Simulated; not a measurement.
The numbers below are computed, except where a source is named.
Task: The astatine anion At-, [Rn], held by a Watson sphere: a shell of charge +1 at radius R that stands for the Madelung well of a crystal (potential energy -1/R inside, -1/r outside, in hartree with lengths in bohr). Code: a radial shooting solver on a logarithmic mesh with Libxc functionals. Model: scalar-relativistic Kohn-Sham, PBEsol, spin-polarised, spherical densities, finite nucleus; Fermi nuclear charge, rms radius of each element as measured or else 0.836 A^(1/3) + 0.57 fm. Response by self-consistent Sternheimer equations with the Hartree and adiabatic LDA kernel, the relativistic mass of each level held fixed and spin-orbit coupling left out. The sphere does not respond.

R (bohr)  e(5d) (eV)  e(6s) (eV)  e(6p) (eV)  <r> 6p (bohr)  sum of <r^2> (bohr^2)  X-ray form factor at sin(theta)/lambda = 0.1 1/angstrom  alpha (bohr^3)
2.91         -38.872     -19.285      -7.011          2.664                  85.71                                                   80.708           46.32
3.52         -38.349     -18.595      -6.450          2.730                  88.45                                                   80.610           53.84
3.62         -38.268     -18.492      -6.355          2.739                  88.85                                                   80.597           55.12
4.02         -37.948     -18.103      -5.982          2.770                  90.25                                                   80.554           60.18
4.03         -37.940     -18.093      -5.973          2.771                  90.28                                                   80.553           60.31
6.09         -36.485     -16.522      -4.377          2.847                  94.21                                                   80.464           81.42
6.54         -36.230     -16.262      -4.112          2.853                  94.60                                                   80.458           84.59

Estimate the row for R = 3.74 bohr.

Result: e(5d) (eV) -38.171; e(6s) (eV) -18.372; e(6p) (eV) -6.242; <r> 6p (bohr) 2.749; sum of <r^2> (bohr^2) 89.30; X-ray form factor at sin(theta)/lambda = 0.1 1/angstrom 80.583; alpha (bohr^3) 56.65.

Cost: 8 timed runs behind this took 0.49 to 0.52 s of wall time each (median 0.49 s), on one thread (processor not recorded).
